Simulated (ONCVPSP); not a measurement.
## Ac (Z = 89), ONCV: configuration errors across variants

* Element: Ac (Z = 89)
* Generator: ONCVPSP 4.0.1
* Type: optimised norm-conserving Vanderbilt (ONCV)
* Functional: LDA (Perdew-Zunger)
* Relativity: scalar-relativistic
* Frozen core: [Xe] 4f14 5d10
* Valence charge: 11
* Reference configuration: 6s2 6p6 6d1 7s1.5 (charge +0.5)
* Partial waves: 6s+7s: rc 2.35 bohr, ncon 4, nbas 8, qcut 5.1 1/bohr, 2 projectors; 6p: rc 2.00 bohr, ncon 3, nbas 7, qcut 4.8 1/bohr, 2 projectors, debl 3 Ha; 6d: rc 4.00 bohr, ncon 3, nbas 8, qcut 4.3 1/bohr, 2 projectors, debl 3.3 Ha; f scattering state at 0.44 Ha: rc 3.70 bohr, ncon 3, nbas 6, qcut 3.1 1/bohr, 1 projector
* Local potential: polynomial inside 1.50 bohr (lpopt 1, dvloc0 4 Ha)
* Core correction: Teter function fitted to the true core (icmod 2), fcfact 0.35

In the f channel the program set the typed energies aside and used -0.104 Ha.

All-electron excitation energies from the reference (eV): (1) 6s2 6p6 6d1 7s2 -2.624; (2) 6s2 6p6 6d1 7s1 3.835; (3) 6s2 6p6 6d1 7s0 15.362; (4) 6s2 6p6 6d1 7s0 7p2 3.419.

3 further variants failed, have other tests or too few solved ones, and are left out.

Errors AE − PS in meV (a dash: test not solved or not reliable):

```tsv
change	(1)	(2)	(3)	(4)	bound ghosts	GHOST(+) flags above zero
base	+0.6	-1.1	-5.7	+2.0	none	s
core correction Teter function fitted to the true core (icmod 2), fcfact 1	+0.7	-1.1	-5.7	+2.1	none	s
d: nbas 7	+0.6	-1.1	-5.8	+2.0	none	s
```

**Question.** Give the same row for: core correction Teter function, fcfact 3, rcfact 1.45.

**Answer.** +0.6, -1.1, -5.7, +1.9; bound ghosts: none; GHOST(+) flags above zero: s.

Timing: 4 timed runs behind this took 6.4 to 6.5 s of wall time each, on one thread (processor not recorded).
